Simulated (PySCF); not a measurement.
Match the calculated data to a structure.

All candidates are C7H8ClN.

- Polarisability: 104.4 au [PBE0/def2-SVPD]
- 1H NMR: chemical shifts (computed TMS as zero) by class: 7.45 (1 H), 7.24 (1 H), 6.84 (1 H), 3.93 (2 H), 2.23 (3 H) ppm [GIAO PBE0/pcSseg-1]
- Dipole: 2.09 D [PBE0/def2-SVPD]
- NMR, other nuclei: isotropic shieldings of nuclei other than C and H, by class: 194 (1 N), 783 (1 Cl) ppm [GIAO PBE0/pcSseg-1]
- Rotational structure: rotational constants A, B, C: 2.277, 1.190, 0.786 GHz [GFN2-xTB]
- 13C NMR: chemical shifts (computed TMS as zero) by class: 146.3 (1 C), 134.2 (1 C), 133.5 (1 C), 127.1 (1 C), 125.4 (1 C), 122.1 (1 C), 20.5 (1 C) ppm [GIAO PBE0/pcSseg-1]
- Triplet: lowest triplet excitation (Tamm–Dancoff): 3.86 eV [TDA PBE0/def2-SVPD]

Gas-phase values; electronic properties from PySCF, density fitting. Levels stand in brackets. Isolated species at its GFN2-xTB geometry, gas phase. NMR values are class means; diastereotopic atoms form classes of their own.

Question: Which candidate is it?
A. `Cc1cc(N)ccc1Cl`
B. `NCc1ccccc1Cl`
C. `Cc1cccc(Cl)c1N`
D. `N#C[C@H]1CC/C(=C\Cl)C1`

Answer: C. It is `Cc1cccc(Cl)c1N`. Numbering: `[CH3:1][c:2]1[cH:3][cH:4][cH:5][c:6]([Cl:7])[c:8]1[NH2:9]`. Its formula, C7H8ClN, gives 4 degrees of unsaturation: 1 ring and 3 π bonds in the structure found (Kekulé form). 7 carbons fall into 7 classes; from least to most shielded: aromatic carbon bearing nitrogen [C8] (146.3 ppm), aromatic CH carbon [C3] (134.2 ppm), aromatic CH carbon [C5] (133.5 ppm), aromatic C–Cl carbon [C6] (127.1 ppm), substituted aromatic carbon [C2] (125.4 ppm), aromatic CH carbon [C4] (122.1 ppm), benzylic-type carbon [C1] (20.5 ppm). Hydrogen classes from least to most shielded: 1 H on an aromatic CH carbon, C5 (7.45 ppm), 1 H on an aromatic CH carbon, C3 (7.24 ppm), 1 H on an aromatic CH carbon, C4 (6.84 ppm), 2 H on an aniline-type nitrogen, N9 (3.93 ppm, a mean of values up to 1.1 ppm apart in this geometry), 3 H on a benzylic-type carbon, C1 (2.23 ppm). The other shieldings belong to: 194 ppm, aniline-type nitrogen [N9]; 783 ppm, aryl chlorine [Cl7]. By its constants the optimised geometry is an asymmetric top.

The others, at the same levels:
- `NCc1ccccc1Cl` fails: its computed 13C shifts are 150.2 (1 C), 144.7 (1 C), 136.3 (1 C), 134.1 (1 C), 133.2 (1 C), 132.9 (1 C), 51.7 (1 C) ppm, 1H shifts are 7.66 (1 H), 7.48 (1 H), 7.47 (1 H), 7.46 (1 H), 4.02 (2 H), 1.03 (2 H) ppm and rotational constant A is 1.908 GHz (against 2.277 GHz).
- `N#C[C@H]1CC/C(=C\Cl)C1` fails: its computed 13C shifts are 150.8 (1 C), 125.9 (1 C), 125.0 (1 C), 41.2 (1 C), 35.5 (1 C), 34.5 (1 C), 29.7 (1 C) ppm, 1H shifts are 6.16 (1 H), 2.87 (1 H), 2.80 (1 H), 2.73 (1 H), 2.56 (1 H), 2.41 (1 H), 2.30 (1 H), 1.97 (1 H) ppm and rotational constant A is 5.114 GHz (against 2.277 GHz).
- `Cc1cc(N)ccc1Cl` fails: its computed 13C shifts are 150.8 (1 C), 143.2 (1 C), 136.0 (1 C), 131.9 (1 C), 118.3 (1 C), 115.1 (1 C), 24.0 (1 C) ppm, 1H shifts are 7.35 (1 H), 6.60 (1 H), 6.52 (1 H), 3.33 (2 H), 2.35 (3 H) ppm and rotational constant A is 2.883 GHz (against 2.277 GHz).

Each candidate is one conformer, not necessarily the lowest. Dipoles, sizes and rotational constants follow the conformer. The torsions of the flexible species, by atom-mapped SMILES:
- `[CH3:1][c:2]1[cH:3][cH:4][cH:5][c:6]([Cl:7])[c:8]1[NH2:9]`: H–N9–C8–C6 -16°, H–N9–C8–C6 -156°
- `[NH2:1][CH2:2][c:3]1[cH:4][cH:5][cH:6][cH:7][c:8]1[Cl:9]`: N1–C2–C3–C4 -101°, H–N1–C2–C3 -64°, H–N1–C2–C3 55°
- `[CH3:1][c:2]1[cH:3][c:4]([NH2:5])[cH:6][cH:7][c:8]1[Cl:9]`: H–N5–C4–C3 162°, H–N5–C4–C3 22°

The conformers of `N#C[C@H]1CC/C(=C\Cl)C1` aren't listed.

Wall time of the runs with 17 atoms in the input: PBE0/pcSseg-1 NMR shielding (4 runs), 26 s to 2 min each; TDDFT PBE0/def2-SVPD, 2.7 min. They ran on one thread of Arm Neoverse N1 (where recorded). This isn't a like-for-like benchmark. Some hosts were shared, so the times are rough.
